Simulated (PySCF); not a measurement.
An unknown is described by computed data only.

Elements present: C, H, O and Si. Monoisotopic mass: 132.0243 u.

- Triplet: lowest triplet excitation (Tamm–Dancoff): 3.84 eV [TDA B3LYP/def2-SVPD]
- Rotational structure: rotational constants A, B, C: 3.433, 1.140, 1.037 GHz [GFN2-xTB]
- 13C NMR: chemical shifts (computed TMS as zero) by class: 173.3 (1 C), 111.0 (1 C), 68.4 (1 C), 63.5 (1 C) ppm [GIAO PBE0/pcSseg-1]
- UV, first state: lowest singlet excitation: 5.29 eV (235 nm, f = 0.021) [TDDFT B3LYP/def2-SVPD]
- NMR, other nuclei: isotropic shieldings of nuclei other than C and H, by class: 159 (1 O), 265 (1 O), 344 (1 O), 346 (1 Si) ppm [GIAO PBE0/pcSseg-1]
- UV, strongest line: among the 8 lowest singlet transitions: S4 at 5.91 eV (210 nm, f = 0.033) [TDDFT B3LYP/def2-SVPD]

Electronic properties: PySCF, gas phase, density fitting. Levels stand in brackets. One conformer (not necessarily the lowest) at the GFN2-xTB geometry, without solvent, vibrations or thermal averaging. Each NMR value is the plain mean over a class of atoms that symmetry, rotation or inversion makes alike.

**Question.** Which formula fits the mass and the elements?

**Answer.** C4H8O3Si (calculated 132.0243). No other formula that holds each of these elements comes within 0.0003 u with a fitting electron parity and a possible valence count.

**Question.** What is the compound? Reason from the data.

**Answer.** Numbering: `[CH3:1][O:2][CH2:3][Si@:4]1([OH:5])[CH:6]=[CH:7][O:8]1`. Its formula, C4H8O3Si, gives 2 degrees of unsaturation: 1 ring and 1 π bond in the structure found. 4 carbons fall into 4 classes; from least to most shielded: vinylic carbon bearing oxygen [C7] (173.3 ppm), alkene CH carbon [C6] (111.0 ppm), chain sp3 carbon bound to oxygen [C3] (68.4 ppm), methoxy carbon [C1] (63.5 ppm). The other shieldings belong to: 159 ppm, silyl ether oxygen [O8]; 265 ppm, silanol oxygen [O5]; 344 ppm, ether oxygen [O2]; 346 ppm, oxygen-bound silicon [Si4]. S1 is mainly HOMO→LUMO (weight 0.84); the largest Löwdin shares of the orbital it empties are 0.36 on the alkene CH carbon, 0.33 on the silyl ether oxygen and 0.21 on the vinylic carbon bearing oxygen, of the orbital it fills 0.27 on the vinylic carbon bearing oxygen, 0.18 on the alkene CH carbon, 0.14 on the silanol oxygen and 0.14 on the oxygen-bound silicon. The optimised geometry has point group C1 and is an asymmetric top. Structure: `O(C)C[Si@]1(OC=C1)O`. Computed isomers that give other values at the same levels: `C=C(OC)C(=O)O[SiH3]` (13C chemical shifts (computed TMS as zero) by class: 169.4 (1 C), 161.1 (1 C), 99.6 (1 C), 56.6 (1 C) ppm); `C=CO[SiH2]CC(=O)O` (13C chemical shifts (computed TMS as zero) by class: 179.2 (1 C), 156.6 (1 C), 94.7 (1 C), 21.3 (1 C) ppm); `CC(=O)C(=O)CO[SiH3]` (13C chemical shifts (computed TMS as zero) by class: 204.3 (1 C), 199.8 (1 C), 72.1 (1 C), 27.9 (1 C) ppm). The assignments are read from this structure; whether some other isomer fits the data as well wasn't checked. The mirror image fits equally.

Shape of the structure used: `[CH3:1][O:2][CH2:3][Si@:4]1([OH:5])[CH:6]=[CH:7][O:8]1`: C1–O2–C3–Si4 -67°, O2–C3–Si4–O5 76°, H–O5–Si4–C3 157°.

Wall-clock times with 16 atoms in the input: PBE0/pcSseg-1 NMR shielding (4 runs), 50 to 58 s each; TDDFT B3LYP/def2-SVPD, 1.7 min. They ran on one thread of Arm Neoverse N1. Each time covers all that its run computed. The hosts were shared with other jobs, which can slow a run.
